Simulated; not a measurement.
Reactions of CH₇AlGaNO (`N[CH2][Al]([OH])[GaH2]`).

Gas-phase electronic energies from the program, PBE0-D4/def2-TZVP geometries. CBS: MP2 limit from def2 TZ/QZ plus the TZ coupled-cluster correction, frozen cores. This one scheme is used for every species, atoms too. For atomizations the MP2-based limit and the directly extrapolated one differ by several kJ/mol either way, and by 10 to 25 for some Ge, Se and Sn compounds, so smaller differences from it don't rank the levels. Functionals use def2-TZVPP. B3LYP here is the variant with VWN-RPA as its local correlation; programs differ in this. No spin–orbit coupling; open shells (•) take unrestricted orbitals. Spin–orbit coupling would lower the free atoms: a little for Al, C, O; clearly for Ga. Bonds to Ga are less sure, by a few kJ/mol each and by 10 to 20 or more in all where they break to atoms, as the def2 sets lack core-valence functions. Scalar relativity is left out up to krypton. Each species was taken in one conformer, which may not be the lowest. Close contacts that the SMILES don't draw, and that count in the energies: Ga···S 2.78 Å in `C[SiH](S)[GaH2]`.

| reaction | r2SCAN-D4 (kJ/mol) | ωB97M-V (kJ/mol) | B3LYP-D4 (kJ/mol) | B2PLYP (kJ/mol) |
| --- | --- | --- | --- | --- |
| `N[CH2][Al]([OH])[GaH2]` + H₂O → `N[CH2][Al]([OH])[OH]` + `[GaH3]` | -121 | -125 | -118 | -126 |
| `N[CH2][Al]([OH])[GaH2]` + H₂S → `N[CH2][Al]([OH])[SH]` + `[GaH3]` | -100 | -99 | -93 | -96 |
| `N[CH2][Al]([OH])[GaH2]` → Al• + C• + Ga• + 7 H• + N• + O• | 3849 | 3851 | 3835 | 3795 |
| `N[CH2][Al]([OH])[GaH2]` + `CC(=O)O` → `C[C](=O)[GaH2]` + `N[CH2][Al]([OH])[OH]` | -64 | -67 | -66 | -73 |
| `N[CH2][Al]([OH])[GaH2]` + `CF` → `[OH][Al]([GaH2])[CH2]F` + CH₃NH₂ | -4 | -7 | -5 | -7 |
| `N[CH2][Al]([OH])[GaH2]` + `C=C(C)CF` → `[OH][Al]([GaH2])[CH2]F` + `C=C(C)CN` | 2 | -3 | -3 | -4 |
| `N[CH2][Al]([OH])[GaH2]` + `C[SiH](O)S` → `N[CH2][Al]([OH])[OH]` + `C[SiH](S)[GaH2]` | -37 | -29 | -28 | -28 |
| `N[CH2][Al]([OH])[GaH2]` + H–F → `[OH][Al]([GaH2])[CH2]F` + NH₃ | 0 | -1 | -2 | -2 |

Q: Give the CCSD(T)/CBS values in the same order. (An estimate is asked.)

A: The calculation gave: -117, -94, 3859, -77, -5, -4, -33, 8 kJ/mol.

Largest T1 diagnostic: 0.018, for Al•.

Wall-clock times of runs on species here (2 to 14 atoms): PBE0-D4/def2-TZVPP single point (17 runs), 0.15 to 3.9 s each; B3LYP-D4/def2-TZVPP single point (17 runs), 0.25 to 6.5 s each; B97M-V/def2-TZVPP single point (15 runs), 0.45 to 13 s each; wB97M-V/def2-TZVPP single point (17 runs), 0.55 to 17 s each; PBE0-D4/def2-TZVP vibrational analysis (15 runs), 0.8 s to 3.3 min each; CCSD(T)/def2-TZVPP single point (17 runs), 0.25 s to 4.3 min each. They ran on 2 to 4 threads of various AMD EPYC, Arm Neoverse and Intel Xeon processors (where recorded). Some hosts were shared, so the times are rough. The program was a development build.
